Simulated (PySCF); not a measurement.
PySCF job for Si(H)(F)2(Et) (C2H6F2Si), SMILES CC[SiH](F)F, PBE/def2-TZVP. Coordinates come from a PBE0-D3(BJ)/def2-SVP optimisation. The values are those of a single conformer.

```python
import numpy as np
from pyscf import gto, scf, dft, lo
from pyscf.data import radii
from pyscf.prop.polarizability import rks as pol

mol = gto.M(
    atom='''
    Si    0.63604580   -0.41192731   -0.00000000
    F     1.03005986    0.47793634    1.29378167
    F     1.03005986    0.47793635   -1.29378166
    C    -1.18828073   -0.72993908   -0.00000000
    C    -2.03541730    0.54213915    0.00000000
    H     1.49043212   -1.62320269   -0.00000001
    H    -1.41524525   -1.35745325   -0.88025731
    H    -1.41524525   -1.35745325    0.88025729
    H    -3.11096074    0.31014147   -0.00000000
    H    -1.82625564    1.15944774   -0.88679107
    H    -1.82625565    1.15944772    0.88679107
    ''',
    basis='def2-TZVP',
    charge=0,
    spin=0,
    symmetry=True,
    max_memory=1600,
    verbose=4,
)
mf = dft.RKS(mol, xc='pbe').density_fit(auxbasis='def2-universal-jkfit')
mf.grids.level = 3
mf.conv_tol = 1e-10
mf.max_cycle = 100
mf.kernel()
mf.analyze()

# [left out here: the lines that compute and print the populations, bond orders and multipoles]
```

Output:

```
PySCF version 2.14.0

[INPUT] verbose = 4
[INPUT] num. atoms = 11
[INPUT] num. electrons = 50
[INPUT] charge = 0
[INPUT] spin (= nelec alpha-beta = 2S) = 0
[INPUT] symmetry True subgroup None
[INPUT] Mole.unit = angstrom
[INPUT] Symbol           X                Y                Z      unit          X                Y                Z       unit  Magmom
[INPUT]  1 Si     0.636045800000  -0.411927310000   0.000000000000 AA    1.201952364680  -0.778429799129   0.000000000000 Bohr   0.0
[INPUT]  2 F      1.030059860000   0.477936340000   1.293781670000 AA    1.946531027308   0.903168787577   2.444893021282 Bohr   0.0
[INPUT]  3 F      1.030059860000   0.477936350000  -1.293781660000 AA    1.946531027308   0.903168806474  -2.444893002385 Bohr   0.0
[INPUT]  4 C     -1.188280730000  -0.729939080000   0.000000000000 AA   -2.245525138798  -1.379384948817   0.000000000000 Bohr   0.0
[INPUT]  5 C     -2.035417300000   0.542139150000   0.000000000000 AA   -3.846381246202   1.024494514904   0.000000000000 Bohr   0.0
[INPUT]  6 H      1.490432120000  -1.623202690000  -0.000000010000 AA    2.816508514055  -3.067408528757  -0.000000018897 Bohr   0.0
[INPUT]  7 H     -1.415245250000  -1.357453250000  -0.880257310000 AA   -2.674425921592  -2.565214869401  -1.663445235046 Bohr   0.0
[INPUT]  8 H     -1.415245250000  -1.357453250000   0.880257290000 AA   -2.674425921592  -2.565214869401   1.663445197252 Bohr   0.0
[INPUT]  9 H     -3.110960740000   0.310141470000   0.000000000000 AA   -5.878863782874   0.586082438170   0.000000000000 Bohr   0.0
[INPUT] 10 H     -1.826255640000   1.159447740000  -0.886791070000 AA   -3.451122993042   2.191038684346  -1.675792252010 Bohr   0.0
[INPUT] 11 H     -1.826255650000   1.159447720000   0.886791070000 AA   -3.451123011940   2.191038646551   1.675792252010 Bohr   0.0

nuclear repulsion = 250.34980852614
point group symmetry = Cs
symmetry origin: [3.40150700e-09 1.13383573e-09 2.26767131e-09]
symmetry axis x: [ 1.00000000e+00 -4.07342720e-10  2.05077264e-09]
symmetry axis y: [-4.07342712e-10 -1.00000000e+00 -3.76236945e-09]
symmetry axis z: [-2.05077264e-09 -3.76236931e-09  1.00000000e+00]
num. orbitals of irrep A' = 120
num. orbitals of irrep A" = 77
number of shells = 81
number of NR pGTOs = 295
number of NR cGTOs = 197
basis = def2-TZVP
ecp = {}


******** <class 'pyscf.df.df_jk.DFSymAdaptedRKS'> ********
method = DFSymAdaptedRKS
initial guess = minao
damping factor = 0
level_shift factor = 0
DIIS = <class 'pyscf.scf.diis.CDIIS'>
diis_start_cycle = 1
diis_space = 8
diis_damp = 0
SCF conv_tol = 1e-10
SCF conv_tol_grad = None
SCF max_cycles = 100
direct_scf = False
XC library pyscf.dft.libxc version 7.1.2
    S. Lehtola, C. Steigemann, M. J. T. Oliveira, and M. A. L. Marques,  SoftwareX 7, 1–5 (2018)
XC functionals = pbe
    J. P. Perdew, K. Burke, and M. Ernzerhof,  Phys. Rev. Lett. 77, 3865 (1996)
    J. P. Perdew, K. Burke, and M. Ernzerhof,  Phys. Rev. Lett. 78, 1396 (1997)
    J. P. Perdew, K. Burke, and M. Ernzerhof,  Phys. Rev. Lett. 77, 3865 (1996)
    J. P. Perdew, K. Burke, and M. Ernzerhof,  Phys. Rev. Lett. 78, 1396 (1997)
radial grids:
    Treutler-Ahlrichs [JCP 102, 346 (1995); DOI:10.1063/1.469408] (M4) radial grids

becke partition: Becke, JCP 88, 2547 (1988); DOI:10.1063/1.454033
pruning grids: <function nwchem_prune>
grids dens level: 3
symmetrized grids: True
atomic radii adjust function: <function treutler_atomic_radii_adjust>
small_rho_cutoff = 0
Freeze 0 electrons in irreps []
    50 free electrons in irreps A' A"
Set gradient conv threshold to 1e-05
Initial guess from minao.
tot grids = 134792
init E= -568.912984970052
HOMO (A') = -0.339263072994605  LUMO (A') = -0.0356977896564974  gap/eV = 8.26043
cycle= 1 E= -568.676311110551  delta_E= 0.237  |g|= 0.895  |ddm|=  2.5
HOMO (A') = -0.199678666674776  LUMO (A") = 0.0197209749539624  gap/eV = 5.97017
cycle= 2 E= -568.257555503129  delta_E= 0.419  |g|= 1.83  |ddm|= 1.59
HOMO (A') = -0.261970999417002  LUMO (A') = 0.00113665214820198  gap/eV = 7.15952
cycle= 3 E= -568.813885181916  delta_E= -0.556  |g|= 0.159  |ddm|= 1.11
HOMO (A') = -0.279070710225818  LUMO (A') = -0.00289202038365808  gap/eV = 7.51520
cycle= 4 E= -568.818315705488  delta_E= -0.00443  |g|= 0.0749  |ddm|= 0.15
HOMO (A') = -0.275210749714755  LUMO (A') = -0.00169808831095973  gap/eV = 7.44266
cycle= 5 E= -568.819538867156  delta_E= -0.00122  |g|= 0.0128  |ddm|= 0.0564
HOMO (A') = -0.275185649811725  LUMO (A') = -0.00180406527399769  gap/eV = 7.43909
cycle= 6 E= -568.819581960971  delta_E= -4.31e-05  |g|= 0.00209  |ddm|= 0.0118
HOMO (A') = -0.275073308799098  LUMO (A') = -0.00173862405838932  gap/eV = 7.43782
cycle= 7 E= -568.819582728218  delta_E= -7.67e-07  |g|= 0.000655  |ddm|= 0.00157
HOMO (A') = -0.275109284736053  LUMO (A') = -0.00175941398738819  gap/eV = 7.43823
cycle= 8 E= -568.819582815623  delta_E= -8.74e-08  |g|= 0.000187  |ddm|= 0.00056
HOMO (A') = -0.275108625214775  LUMO (A') = -0.00176452639591554  gap/eV = 7.43807
[...]
pop of  0 Si 3dx2-y2      0.01093
pop of  0 Si 4dxy         0.00405
pop of  0 Si 4dyz         0.00389
pop of  0 Si 4dz^2        0.00431
pop of  0 Si 4dxz         0.00283
pop of  0 Si 4dx2-y2      0.00188
pop of  0 Si 4f-3         0.00044
pop of  0 Si 4f-2         0.00072
pop of  0 Si 4f-1         0.00076
pop of  0 Si 4f+0         0.00144
pop of  0 Si 4f+1         0.00024
pop of  0 Si 4f+2         0.00058
pop of  0 Si 4f+3         0.00053
pop of  1 F 1s            1.99995
pop of  1 F 2s            1.84662
pop of  1 F 3s            0.00199
pop of  1 F 4s            0.00050
pop of  1 F 5s            0.00006
pop of  1 F 2px           1.91531
pop of  1 F 2py           1.87265
pop of  1 F 2pz           1.82711
pop of  1 F 3px           0.00237
pop of  1 F 3py           0.00162
pop of  1 F 3pz           0.00075
pop of  1 F 4px           0.00017
pop of  1 F 4py           0.00038
pop of  1 F 4pz           0.00077
pop of  1 F 3dxy          0.00081
pop of  1 F 3dyz          0.00293
pop of  1 F 3dz^2         0.00223
pop of  1 F 3dxz          0.00149
pop of  1 F 3dx2-y2       0.00079
pop of  1 F 4dxy          0.00014
pop of  1 F 4dyz          0.00056
pop of  1 F 4dz^2         0.00038
pop of  1 F 4dxz          0.00026
pop of  1 F 4dx2-y2       0.00014
pop of  1 F 4f-3          0.00001
pop of  1 F 4f-2          0.00005
pop of  1 F 4f-1          0.00010
pop of  1 F 4f+0          0.00004
pop of  1 F 4f+1          0.00004
pop of  1 F 4f+2          0.00005
pop of  1 F 4f+3          0.00001
pop of  2 F 1s            1.99995
pop of  2 F 2s            1.84662
pop of  2 F 3s            0.00199
pop of  2 F 4s            0.00050
pop of  2 F 5s            0.00006
pop of  2 F 2px           1.91531
pop of  2 F 2py           1.87265
pop of  2 F 2pz           1.82711
pop of  2 F 3px           0.00237
pop of  2 F 3py           0.00162
pop of  2 F 3pz           0.00075
pop of  2 F 4px           0.00017
pop of  2 F 4py           0.00038
pop of  2 F 4pz           0.00077
pop of  2 F 3dxy          0.00081
pop of  2 F 3dyz          0.00293
pop of  2 F 3dz^2         0.00223
pop of  2 F 3dxz          0.00149
pop of  2 F 3dx2-y2       0.00079
pop of  2 F 4dxy          0.00014
pop of  2 F 4dyz          0.00056
pop of  2 F 4dz^2         0.00038
pop of  2 F 4dxz          0.00026
pop of  2 F 4dx2-y2       0.00014
pop of  2 F 4f-3          0.00001
pop of  2 F 4f-2          0.00005
pop of  2 F 4f-1          0.00010
pop of  2 F 4f+0          0.00004
pop of  2 F 4f+1          0.00004
pop of  2 F 4f+2          0.00005
pop of  2 F 4f+3          0.00001
pop of  3 C 1s            1.99985
pop of  3 C 2s            1.06064
pop of  3 C 3s            0.00173
pop of  3 C 4s            0.00262
pop of  3 C 5s            0.00022
pop of  3 C 2px           1.19613
pop of  3 C 2py           1.07846
pop of  3 C 2pz           1.12462
pop of  3 C 3px           0.00193
pop of  3 C 3py           0.00185
pop of  3 C 3pz           0.00210
pop of  3 C 4px           0.00116
pop of  3 C 4py           0.00037
pop of  3 C 4pz           0.00039
pop of  3 C 3dxy          0.00038
pop of  3 C 3dyz          0.00121
pop of  3 C 3dz^2         0.00118
pop of  3 C 3dxz          0.00062
pop of  3 C 3dx2-y2       0.00183
pop of  3 C 4dxy          0.00047
pop of  3 C 4dyz          0.00026
pop of  3 C 4dz^2         0.00016
pop of  3 C 4dxz          0.00048
pop of  3 C 4dx2-y2       0.00023
pop of  3 C 4f-3          0.00013
pop of  3 C 4f-2          0.00007
pop of  3 C 4f-1          0.00102
pop of  3 C 4f+0          0.00006
pop of  3 C 4f+1          0.00028
pop of  3 C 4f+2          0.00004
pop of  3 C 4f+3          0.00063
pop of  4 C 1s            1.99985
pop of  4 C 2s            1.02948
pop of  4 C 3s            0.00212
pop of  4 C 4s            0.00086
pop of  4 C 5s            0.00003
pop of  4 C 2px           1.09848
pop of  4 C 2py           1.05392
pop of  4 C 2pz           1.14092
pop of  4 C 3px           0.00250
pop of  4 C 3py           0.00217
pop of  4 C 3pz           0.00175
pop of  4 C 4px           0.00060
pop of  4 C 4py           0.00044
pop of  4 C 4pz           0.00025
pop of  4 C 3dxy          0.00080
pop of  4 C 3dyz          0.00089
pop of  4 C 3dz^2         0.00080
pop of  4 C 3dxz          0.00031
pop of  4 C 3dx2-y2       0.00058
pop of  4 C 4dxy          0.00008
pop of  4 C 4dyz          0.00031
pop of  4 C 4dz^2         0.00012
pop of  4 C 4dxz          0.00006
pop of  4 C 4dx2-y2       0.00034
pop of  4 C 4f-3          0.00016
pop of  4 C 4f-2          0.00004
pop of  4 C 4f-1          0.00101
pop of  4 C 4f+0          0.00001
pop of  4 C 4f+1          0.00020
pop of  4 C 4f+2          0.00003
pop of  4 C 4f+3          0.00047
pop of  5 H 1s            1.11017
pop of  5 H 2s            0.00428
pop of  5 H 3s            0.00122
pop of  5 H 2px           0.00189
pop of  5 H 2py           0.00289
pop of  5 H 2pz           0.00029
pop of  6 H 1s            0.86007
pop of  6 H 2s            0.00354
pop of  6 H 3s            0.00235
pop of  6 H 2px           0.00019
pop of  6 H 2py           0.00022
pop of  6 H 2pz           0.00037
pop of  7 H 1s            0.86007
pop of  7 H 2s            0.00354
pop of  7 H 3s            0.00235
pop of  7 H 2px           0.00019
pop of  7 H 2py           0.00022
pop of  7 H 2pz           0.00037
pop of  8 H 1s            0.87275
pop of  8 H 2s            0.00372
pop of  8 H 3s            0.00239
pop of  8 H 2px           0.00054
pop of  8 H 2py           0.00010
pop of  8 H 2pz           0.00005
pop of  9 H 1s            0.87189
pop of  9 H 2s            0.00400
pop of  9 H 3s            0.00247
pop of  9 H 2px           0.00007
pop of  9 H 2py           0.00026
pop of  9 H 2pz           0.00038
pop of  10 H 1s           0.87189
pop of  10 H 2s           0.00400
pop of  10 H 3s           0.00247
pop of  10 H 2px          0.00007
pop of  10 H 2py          0.00026
pop of  10 H 2pz          0.00038
 [note: PySCF takes these on meta-Lowdin orbitals]
 ** Mulliken atomic charges  **
charge of    0Si =      1.27319
charge of    1F =     -0.48027
charge of    2F =     -0.48027
charge of    3C =     -0.48112
charge of    4C =     -0.33958
charge of    5H =     -0.12074
charge of    6H =      0.13325
charge of    7H =      0.13325
charge of    8H =      0.12044
charge of    9H =      0.12092
charge of   10H =      0.12092
Dipole moment(X, Y, Z, Debye): -1.67262, -1.44588, -0.00000
Mulliken charges [ 0.6621 -0.2875 -0.2875 -0.2921 -0.3729 -0.0539  0.1202  0.1202  0.1253
  0.133   0.133 ] spin [0. 0. 0. 0. 0. 0. 0. 0. 0. 0. 0.]
lowdin charges [ 0.0572  0.0211  0.0211 -0.4105 -0.3303 -0.042   0.1524  0.1524  0.1225
  0.1281  0.1281] spin [0. 0. 0. 0. 0. 0. 0. 0. 0. 0. 0.]
meta_lowdin charges [ 1.2732 -0.4803 -0.4803 -0.4811 -0.3396 -0.1207  0.1333  0.1333  0.1204
  0.1209  0.1209] spin [0. 0. 0. 0. 0. 0. 0. 0. 0. 0. 0.]
IAO charges [ 1.4395 -0.5158 -0.5158 -0.5989 -0.4248 -0.158   0.1619  0.1619  0.1495
  0.1501  0.1501] spin [0. 0. 0. 0. 0. 0. 0. 0. 0. 0. 0.]
bond order Si1-F2: Mayer 1.134, Wiberg (Lowdin) 1.725
bond order Si1-F3: Mayer 1.134, Wiberg (Lowdin) 1.725
bond order Si1-C4: Mayer 1.022, Wiberg (Lowdin) 1.158
bond order Si1-C5: Mayer 0.041, Wiberg (Lowdin) 0.176
bond order C4-C5: Mayer 0.998, Wiberg (Lowdin) 1.320
bond order Si1-H6: Mayer 0.928, Wiberg (Lowdin) 0.913
bond order Si1-H7: Mayer 0.031, Wiberg (Lowdin) 0.102
bond order C4-H7: Mayer 0.922, Wiberg (Lowdin) 0.832
bond order Si1-H8: Mayer 0.031, Wiberg (Lowdin) 0.102
bond order C4-H8: Mayer 0.922, Wiberg (Lowdin) 0.832
bond order C5-H9: Mayer 0.960, Wiberg (Lowdin) 0.904
bond order C5-H10: Mayer 0.966, Wiberg (Lowdin) 0.902
bond order C5-H11: Mayer 0.966, Wiberg (Lowdin) 0.902
dipole / D [-1.6726 -1.4459 -0.    ] traceless quadrupole (Buckingham) / D A [[ 1.0993 -1.141   0.    ]
 [-1.141   1.5058  0.    ]
 [ 0.      0.     -2.6051]]
ESP charges [ 0.5746 -0.2467 -0.2467 -0.1114 -0.2172 -0.0956  0.058   0.058   0.0672
  0.08    0.08  ]
Isotropic polarizability 49.0965999937
Polarizability anisotropy 9.68787520343
 [note: in bohr^3; PySCF takes this from the diagonal elements only, leaving out xy = -3.62, so the true, rotation-invariant anisotropy is larger]
```

Self-consistency was reached.

Cost: about 70 core-seconds (a rough figure).
